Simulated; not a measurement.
Correlation energies from several functionals, in hartree. Species: Po+ [Hg] 6p3; Ac2+ [Rn] 7s1. All-electron calculation, non-relativistic Kohn-Sham, exchange-only B88, spin-polarised, spherical densities, point nucleus. Program: a radial shooting solver on a logarithmic mesh with Libxc functionals. Every spin shell is full or empty, so the densities are truly spherical. Functionals are evaluated on that one density, not self-consistently.

functional      Po+     Ac2+
PW92        -8.6961  -9.2109
VWN5        -8.7316  -9.2472
Wigner      -4.4272  -4.6885
Chachiyo    -8.6016  -9.1147
PBE         -5.1281  -5.4363
PBEsol      -5.7378  -6.0801
PW91        -5.5014  -5.8325
AM05        -8.2036  -8.6937
TPSS        -5.1237  -5.4319
revTPSS     -5.1664  -5.4758
SCAN        -5.1575  -5.4745
r2SCAN      -5.1758  -5.4952
B95         -6.3691  -6.7932
Tao-Mo      -5.0136  -5.3193

Two timed runs behind this took 0.44 s of wall time each, on one thread (processor not recorded).
